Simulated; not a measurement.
Reactions of C$_{2}$H$_{2}$AlCl, SMILES `[Cl][Al]1[CH]=[CH]1`.

Calculated with an electronic-structure code (gas phase, PBE0-D4/def2-TZVP geometries, no zero-point term in ΔE). CBS: MP2 limit from def2 TZ/QZ plus the TZ coupled-cluster correction, frozen cores. This one scheme is used for every species, atoms too. DFT in def2-TZVPP. No spin–orbit coupling; open shells (•) take unrestricted orbitals. Spin–orbit coupling would lower the free atoms: a little for Al, C, Cl. Bonds to Ge are less sure, by a few kJ/mol each and by 10 to 20 or more in all where they break to atoms, as the def2 sets lack core-valence functions. Scalar relativity is left out up to krypton. Each species was taken in one conformer, which may not be the lowest. Close contacts that the SMILES don't draw, and that count in the energies: Al···Cl 2.78 Å in `Cl[CH2][Al]1[CH]=[CH]1`.

```csv
reaction,revPBE-D4 (kcal/mol),CCSD(T)/CBS(def2) (kcal/mol)
`[Cl][Al]1[CH]=[CH]1` + H–F → `[F][Al]1[CH]=[CH]1` + HCl,-2.4,-3.0
`[Cl][Al]1[CH]=[CH]1` + `CCl` → `Cl[CH2][Al]1[CH]=[CH]1` + HCl,36.0,38.4
`[Cl][Al]1[CH]=[CH]1` + GeH₄ → `[GeH3][Al]1[CH]=[CH]1` + HCl,23.9,26.6
`[Cl][Al]1[CH]=[CH]1` → Al• + 2 C• + Cl• + 2 H•,538.0,538.4
`[Cl][Al]1[CH]=[CH]1` + CH₄ → `[CH3][Al]1[CH]=[CH]1` + HCl,34.9,36.7
```

Largest T1 diagnostic: 0.018, for Al•.

Wall times of runs on species here (2 to 9 atoms): revPBE-D4/def2-TZVPP single point (10 runs), 0.15 to 3.4 s each; PBE0-D4/def2-TZVP vibrational analysis (10 runs), 1.2 s to 3.7 min each. They ran on 2 threads of Arm Neoverse V1 or Arm Neoverse V2 (where recorded). Some hosts were shared, and the program was a development build.
